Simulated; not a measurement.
RhCl tetraazaporphyrin (C16H8ClN8Rh). Charge 0, multiplicity 1. Geometry PBE-D4/def2-SVP; atoms count from 1.

Cartesian coordinates in Å:
```
C -2.1560 3.4039 -1.2953
C -3.1660 2.4793 -1.3198
C -2.5931 1.1987 -0.9142
N -3.2851 0.0669 -0.8067
C -2.7546 -1.0994 -0.4466
C -3.5053 -2.3473 -0.3371
C -2.6276 -3.3171 0.0687
C -1.3194 -2.6851 0.2170
N -0.2189 -3.3209 0.6118
C 0.9726 -2.7408 0.7356
C 2.1868 -3.4341 1.1571
C 3.1967 -2.5093 1.1819
C 2.6238 -1.2287 0.7762
N 3.3090 -0.0903 0.6989
C 2.7831 1.0715 0.3180
C 3.5307 2.3223 0.2225
C 2.6532 3.2921 -0.1842
C 1.3483 2.6570 -0.3466
N 0.2430 3.2972 -0.7207
C -0.9417 2.7105 -0.8741
N -1.2449 1.3781 -0.6789
N 1.4768 1.3136 -0.0564
N 1.2863 -1.4187 0.4928
N -1.4361 -1.3532 -0.1262
H -2.1861 4.4714 -1.5398
H -4.2198 2.6096 -1.5895
H -4.5747 -2.4286 -0.5607
H -2.8077 -4.3813 0.2566
H 2.2194 -4.5039 1.3912
H 4.2528 -2.6415 1.4411
H 4.6006 2.4026 0.4438
H 2.8336 4.3556 -0.3755
Rh 0.0014 -0.0012 -0.0056
Cl -0.4808 0.4711 2.1648
```

In the def2 sets Rh takes a core potential; there is no spin–orbit coupling. Single mean-field runs in def2-TZVP are fitted with def2-universal-jkfit. The restricted singlet is unstable towards broken spin symmetry in Hartree–Fock (as tested in another run); at PBE0-D4/def2-TZVP this wasn't settled.

Estimate the Mulliken populations of the heavy atoms from the PBE0/def2-TZVP orbitals of the program.


```csv
atom,charge (e),d electrons
C1,-0.18,–
C2,-0.18,–
C3,0.23,–
N4,-0.22,–
C5,0.23,–
C6,-0.18,–
C7,-0.18,–
C8,0.23,–
N9,-0.22,–
C10,0.23,–
C11,-0.18,–
C12,-0.18,–
C13,0.23,–
N14,-0.22,–
C15,0.23,–
C16,-0.18,–
C17,-0.18,–
C18,0.23,–
N19,-0.22,–
C20,0.23,–
N21,-0.11,–
N22,-0.11,–
N23,-0.11,–
N24,-0.11,–
Rh33,0.11,7.53
Cl34,-0.23,–
```
Mulliken values depend strongly on the basis.

And the Mayer bond orders between heavy atoms (over 0.3)?

N21–Rh33 0.62 (1.98 Å); N22–Rh33 0.62 (1.98 Å); N23–Rh33 0.62 (1.98 Å); N24–Rh33 0.62 (1.98 Å); Rh33–Cl34 1.31 (2.27 Å); C1–C2 1.63 (1.37 Å); C1–C20 1.12 (1.46 Å); C2–C3 1.12 (1.46 Å); C3–N4 1.46 (1.33 Å); C3–N21 1.20 (1.38 Å); N4–C5 1.46 (1.33 Å); C5–C6 1.12 (1.46 Å); C5–N24 1.20 (1.38 Å); C6–C7 1.63 (1.37 Å); C7–C8 1.12 (1.46 Å); C8–N9 1.46 (1.33 Å); C8–N24 1.20 (1.38 Å); N9–C10 1.46 (1.33 Å); C10–C11 1.12 (1.46 Å); C10–N23 1.20 (1.38 Å); C11–C12 1.63 (1.37 Å); C12–C13 1.12 (1.46 Å); C13–N14 1.46 (1.33 Å); C13–N23 1.20 (1.38 Å); N14–C15 1.46 (1.33 Å); C15–C16 1.12 (1.46 Å); C15–N22 1.20 (1.38 Å); C16–C17 1.63 (1.37 Å); C17–C18 1.12 (1.46 Å); C18–N19 1.46 (1.33 Å); C18–N22 1.20 (1.38 Å); N19–C20 1.46 (1.33 Å); C20–N21 1.20 (1.38 Å).
